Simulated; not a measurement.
A set of 12 reactions (hydrolysis), with CCSD(T)/CBS values in kJ/mol:

```csv
reaction,ΔE
`O/C=N/[AsH2]` + H₂O → `O[AsH2]` + `N=CO`,4.8
`[F][Hf]([F])([F])[SeH]` + H₂O → `[OH][Hf]([F])([F])[SeH]` + H–F,37.9
`O=[C]([SeH])[InH][OH]` + H₂O → `[OH][InH][OH]` + `O=C[SeH]`,-37.3
`CO/C=[N]/[GaH2]` + H₂O → `O/C=[N]/[GaH2]` + CH₃OH,18.0
`[SiH3]OBC=S` + H₂O → `OBC=S` + `O[SiH3]`,1.1
`C[O][Ga]([NH2])[OH]` + H₂O → `[NH2][Ga]([OH])[OH]` + CH₃OH,-3.0
`CC[N](C)[Ti]([OH])([OH])[OH]` + H₂O → `[OH][Ti]([OH])([OH])[OH]` + `CCNC`,-34.7
`N[Si](N)(N)Br` + H₂O → `N[Si](N)(N)O` + HBr,-1.6
`B[O][Zn][SiH3]` + H₂O → `[OH][Zn][SiH3]` + `BO`,10.4
`C/C(S)=[CH]/[GaH2]` + H₂O → `C/C(O)=[CH]/[GaH2]` + H₂S,13.8
`[F][Ta]([Cl])([Cl])([Cl])[Cl]` + H₂O → `[OH][Ta]([Cl])([Cl])([Cl])[Cl]` + H–F,23.3
`[NH2][GeH2][SnH3]` + H₂O → `[NH2][GeH2][OH]` + `[SnH4]`,14.9
```

Gas-phase electronic energies from the program, PBE0-D4/def2-TZVP geometries. CCSD(T)/CBS adds triple-zeta CCSD(T) − MP2 to the extrapolated MP2 energy (def2 sets, frozen cores). This one scheme is used for every species. Double bonds are as drawn, so ΔE can hold a change between cis and trans. Functionals use def2-TZVPP. B3LYP here is the variant with VWN-RPA as its local correlation; programs differ in this. def2 core potentials past Kr. For As, Br, Ga, Ge, Hf, In, Se, Sn, Ta, Ti outer-core shells are correlated without core-valence functions, which leaves a few kJ/mol of doubt a bond. Scalar relativity is left out up to krypton. Each species was taken in one conformer, which may not be the lowest. Close contacts that the SMILES don't draw, and that count in the energies: Ga···S 2.63 Å in `C/C(S)=[CH]/[GaH2]`.

Give the mean, mean absolute and largest difference (level minus CCSD(T)/CBS, kJ/mol) for: PBE-D4, r2SCAN-D4, B3LYP-D4, ωB97X-V, ωB97M-V, PBE, PBE0, MP2/def2-TZVPP, SCS-MP2/def2-TZVPP, CCSD(T)/def2-TZVPP, HF/def2-QZVPP, MP2/def2-QZVPP, SCS-MP2/def2-QZVPP, MP2/CBS(def2). (Best estimate.)

Computed: 
```json
{"level": "PBE-D4", "mean": "-1.1", "mean absolute": "6.8", "largest": "-11.2"}
{"level": "r2SCAN-D4", "mean": "-3.9", "mean absolute": "7.5", "largest": "-15.8"}
{"level": "B3LYP-D4", "mean": "-3.2", "mean absolute": "6.0", "largest": "-15.7"}
{"level": "ωB97X-V", "mean": "-6.2", "mean absolute": "8.5", "largest": "-20.8"}
{"level": "ωB97M-V", "mean": "-4.9", "mean absolute": "6.8", "largest": "-17.6"}
{"level": "PBE", "mean": "-4.5", "mean absolute": "9.2", "largest": "-21.1"}
{"level": "PBE0", "mean": "-4.8", "mean absolute": "7.5", "largest": "-23.0"}
{"level": "MP2/def2-TZVPP", "mean": "-1.1", "mean absolute": "2.6", "largest": "-8.5"}
{"level": "SCS-MP2/def2-TZVPP", "mean": "-4.2", "mean absolute": "4.2", "largest": "-15.9"}
{"level": "CCSD(T)/def2-TZVPP", "mean": "-2.9", "mean absolute": "3.3", "largest": "-11.5"}
{"level": "HF/def2-QZVPP", "mean": "-13.3", "mean absolute": "16.9", "largest": "-48.9"}
{"level": "MP2/def2-QZVPP", "mean": "0.6", "mean absolute": "2.5", "largest": "5.4"}
{"level": "SCS-MP2/def2-QZVPP", "mean": "-2.7", "mean absolute": "2.7", "largest": "-10.3"}
{"level": "MP2/CBS(def2)", "mean": "1.8", "mean absolute": "3.4", "largest": "7.9"}
```

The largest T1 diagnostic in the set is 0.024, for `[OH][Ti]([OH])([OH])[OH]` (customary mark 0.02).

CCSD(T)/CBS is a level of theory with its own doubt, and the functionals carry their triple-zeta basis error, so these figures describe this set and don't rank the functionals.

Wall-clock times of runs on species here (2 to 19 atoms): PBE-D4/def2-TZVPP single point (35 runs), 0.2 to 9 s each on 2 to 4 threads, plus one NVIDIA H100 GPU for one of the runs; B3LYP-D4/def2-TZVPP single point (35 runs), 0.25 to 16 s each on 2 to 4 threads, plus one NVIDIA H100 GPU for one of the runs; wB97X-V/def2-TZVPP single point (35 runs), 0.4 to 28 s each on 2 to 4 threads, plus one NVIDIA H100 GPU for one of the runs; wB97M-V/def2-TZVPP single point (35 runs), 0.55 to 38 s each on 2 to 4 threads, plus one NVIDIA H100 GPU for one of the runs; PBE0-D4/def2-TZVP relaxation (35 runs), 0.6 s to 3.5 min each on 2 to 4 threads, plus one NVIDIA H100 GPU for one of the runs; PBE0-D4/def2-TZVP vibrational analysis (33 runs), 0.8 s to 6.2 min each on 2 to 4 threads. They ran on various AMD EPYC, Arm Neoverse and Intel Xeon processors (where recorded). Some hosts and some GPUs were shared, and the program was a development build.
